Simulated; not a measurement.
System: fluoride with 2 H2O, sum formula H$_{4}$O$_{2}$F, charge -1, multiplicity 1. It need not be the lowest isomer of its formula. 
Structure (B3LYP-D3(BJ)/def2-TZVP minimum search):
SMILES: O.O.[F-]
```xyz
7

F     -1.0559    -0.7653    -0.0692
O      0.7590     0.1506    -1.5713
H      0.7605     1.0220    -1.1628
H      0.0138    -0.3074    -1.0454
O      0.2414     0.5745     1.6369
H      1.1026     0.3285     1.2850
H     -0.3767     0.0443     1.0216
```
Charge -1, spin multiplicity 1.

Basis-set convergence of Hartree-Fock and MP2 correlation energies (hartree) with the program. Correlated levels leave the core frozen unless marked. Spin-orbit coupling is left out. No relativistic terms.

| basis | functions | E(HF) | E(corr, MP2) |
|---|---|---|---|
| aug-cc-pVDZ | 105 | -251.57580 | -0.68816 |
| aug-cc-pVTZ | 230 | (withheld) | (withheld) |

### Question
Complete the blanks.

### Answer

- aug-cc-pVTZ, E(HF): -251.63646
- aug-cc-pVTZ, E(corr, MP2): -0.84477
